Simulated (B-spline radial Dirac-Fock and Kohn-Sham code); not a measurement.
**Run log: Be⁺**

ΔSCF core binding energies without Breit or QED terms, calculated with a radial B-spline solver.

Input (task.json):

```json
{"items": [{"Z": 4, "q": 1, "cfg": [[1, 0, 2], [2, 0, 1]], "A": 9, "rrms": 2.519, "do": "settings", "holes": ["K", "L3", "M5"],
  "settings": [{"rel": "dirac", "method": "hf", "nuc": "fermi", "radius_factor": 1.0, "rmax": 45.0, "h": 0.12, "order": 8, "points": 10, "c_factor": 1.0, "maxit": 60, "damp": 0.5, "ndamp": 3, "tol": 1e-08}]}]}
```

Command: `python xray2_run.py task.json out`

Ground-state iterations:

```
iter   energy (Ha)        error
   1      -13.99301917  1.05e-01
   2      -14.27966338  5.57e-03
   3      -14.28008381  2.76e-03
   4      -14.28018296  1.38e-03
   5      -14.28021457  5.24e-05
   6      -14.28021462  2.28e-06
   7      -14.28021462  1.48e-08
```

The ground state converged in 7 iterations, with total energy -14.28021 Ha, virial ratio 1.99961 and highest orbital energy -18.13 eV. Holes are computed only in closed shells, and unreliable hole states are left out.
